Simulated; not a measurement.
Coupled-cluster diagnostics for the cluster B₂W₂.

Geometry of the singlet (PBE0-D4/def2-TZVP):

| atom | x (Å) | y (Å) | z (Å) |
| --- | --- | --- | --- |
| W1 | 1.049 | 0.450 | -0.702 |
| W2 | -0.810 | 1.000 | 0.373 |
| B3 | 0.327 | -0.634 | 0.890 |
| B4 | -0.566 | -0.816 | -0.561 |

In the def2 sets W takes a core potential; there is no spin–orbit coupling. Correlated methods freeze 2 core orbitals; core or outer-core shells of W are correlated, in sets that lack core-valence functions. No other spin state of charge 0 was run. Another isomer (singlet) lies 0.41 eV lower at PBE0-D4/def2-TZVP; other spin states weren't run for this one.

Task: Estimate the CCSD(T) correlation energy, the shares of MP2 and (T), T1 and the reference's ⟨S²⟩ for: charge 0, singlet, own geometry in def2-TZVPP; and the rough time on 4 threads of Arm Neoverse V2 on a shared host.

Result: 
| state | basis | correlation (eV) | MP2 share (%) | (T) share (%) | T1 | ⟨S²⟩ (pure) | wall time | remarks |
| --- | --- | --- | --- | --- | --- | --- | --- | --- |
| charge 0, singlet, own geometry | def2-TZVPP | -34.332 | 109.2 | 8.9 | 0.061 | 0.00 (0.00) | 66 s | large T1 (0.061), restricted SCF unstable |
Customary marks for T1 are 0.02 (closed shells), 0.045 (open shells) and about 0.05 (3d metals). T1 exceeds 0.02 in 1 of 1 rows and 0.045 in 1; the higher it lies, the less the single-reference result can be trusted.
